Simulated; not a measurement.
C4H12Cl4Ga2N2⁺, that is (Cl2Ga-mu-NMe2)2 with one electron fewer. Total charge 1; doublet. Geometry r2SCAN-D4/def2-SVP; atoms count from 1.

Cartesian coordinates in Å:
```
Ga -0.0302 0.9690 -1.1210
Cl 1.8215 1.2173 -2.1300
Cl -1.9500 1.2771 -1.9743
N -0.0563 -1.3061 -0.8515
C -1.2972 -1.9474 -1.2243
C 1.1200 -1.9888 -1.3414
Ga 0.0613 -0.6372 1.3365
Cl -1.8000 -1.3595 2.0596
Cl 1.9704 -1.3976 1.8706
N 0.0556 1.2603 0.8215
C 1.3078 1.9631 1.2343
C -1.1443 1.9843 1.3394
H -1.3022 -2.9872 -0.8451
H -2.1664 -1.4050 -0.8376
H -1.3574 -2.0190 -2.3271
H 1.1257 -3.0290 -0.9632
H 1.0708 -2.0605 -2.4448
H 2.0405 -1.4771 -1.0411
H 1.3067 2.9892 0.8357
H 1.3625 2.0106 2.3328
H 2.1899 1.4320 0.8543
H -2.0649 1.4690 1.0369
H -1.1040 2.0319 2.4385
H -1.1598 3.0105 0.9413
```

Single mean-field runs in def2-TZVP are fitted with def2-universal-jkfit.

(1) Estimate the Mulliken populations from the PBE0/def2-TZVP orbitals of the program.

(2) Where does the spin sit?

(3) And the Mayer bond orders between heavy atoms (over 0.3)?

## Answers

(1) 
```csv
atom,charge (e),spin (α − β)
Ga1,0.48,0.01
Cl2,-0.17,0.03
Cl3,-0.17,0.03
N4,-0.17,0.73
C5,-0.33,-0.03
C6,-0.33,-0.03
Ga7,0.48,0.01
Cl8,-0.17,0.03
Cl9,-0.17,0.03
N10,-0.06,0.00
C11,-0.35,0.00
C12,-0.34,0.00
H13,0.21,0.05
H14,0.20,0.00
H15,0.21,0.05
H16,0.21,0.05
H17,0.21,0.05
H18,0.20,0.00
H19,0.18,0.00
H20,0.18,0.00
H21,0.19,0.00
H22,0.18,0.00
H23,0.18,0.00
H24,0.18,0.00
```
Mulliken values depend strongly on the basis.

(2) Summed by element: Ga 0.01, Cl 0.10, N 0.73, C -0.06, H 0.22, of 1 unpaired in all. Largest on single atoms: N4 0.73, H17 0.05, H16 0.05.

(3) Ga1–Cl2 1.20 (2.12 Å); Ga1–Cl3 1.20 (2.12 Å); Ga1–N4 0.32 (2.29 Å); Ga1–N10 0.77 (1.97 Å); N4–C5 1.00 (1.45 Å); N4–C6 1.00 (1.45 Å); N4–Ga7 0.32 (2.29 Å); Ga7–Cl8 1.20 (2.12 Å); Ga7–Cl9 1.20 (2.12 Å); Ga7–N10 0.77 (1.97 Å); N10–C11 0.93 (1.49 Å); N10–C12 0.93 (1.49 Å).
